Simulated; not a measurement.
Values are calculated unless marked as measured or tabulated.
No I, 102 electrons, occupied as [Rn] 5f14 7s2. Level of theory: scalar-relativistic Kohn-Sham, PBE, spin-unpolarised, spherical densities, finite nucleus; Fermi nuclear charge, rms radius 5.9 fm (estimated from 0.836 A^(1/3) + 0.57 fm) (a radial shooting solver on a logarithmic mesh with Libxc functionals).

Radial electron density D(r) = 4 pi r^2 rho(r):

```
   r/bohr * D(r) (the largest magnitude, 207, reaches the edge; | marks zero)
 0.001296 |             *
 0.001521 |               *
 0.001785 |                  *
 0.002095 |                     *
 0.002458 |                         *
 0.002885 |                            *
 0.003386 |                               *
 0.003973 |                                  *
   0.0047 |                                     *
 0.005515 |                                       *
 0.006472 |                                        *
 0.007595 |                                        *
 0.008913 |                                      *
  0.01046 |                                     *
  0.01227 |                                   *
   0.0144 |                                  *
   0.0169 |                                   *
     0.02 |                                      *
  0.02347 |                                           *
  0.02754 |                                                 *
  0.03232 |                                                     *
  0.03792 |                                                      *
   0.0445 |                                                   *
  0.05222 |                                              *
  0.06129 |                                           *
  0.07192 |                                            *
  0.08508 |                                                 *
  0.09984 |                                                     *
   0.1172 |                                                   *
   0.1375 |                                           *
   0.1613 |                                    *
   0.1893 |                                   *
   0.2222 |                                      *
   0.2607 |                                       *
    0.306 |                                 *
    0.362 |                      *
   0.4248 |               *
   0.4985 |              *
    0.585 |              *
   0.6865 |            *
   0.8056 |          *
   0.9453 |       *
    1.109 |     *
    1.302 |   *
     1.54 |  *
    1.807 | *
    2.121 |*
    2.489 |*
    2.921 *
    3.427 *
    4.022 *
     4.72 *
    5.539 *
    6.552 *
    7.689 *
    9.023 *
    10.59 *
    12.43 *
```

D(r) has 5 maxima, at r = 0.00685, 0.0361, 0.103, 0.247, 0.562 bohr, and minima at 0.0145, 0.0643, 0.179, 0.498 bohr, inside which lie 1.80, 10.72, 30.33, 63.29 electrons.

The calculation behind this took 0.17 s of wall time on one thread (processor not recorded).
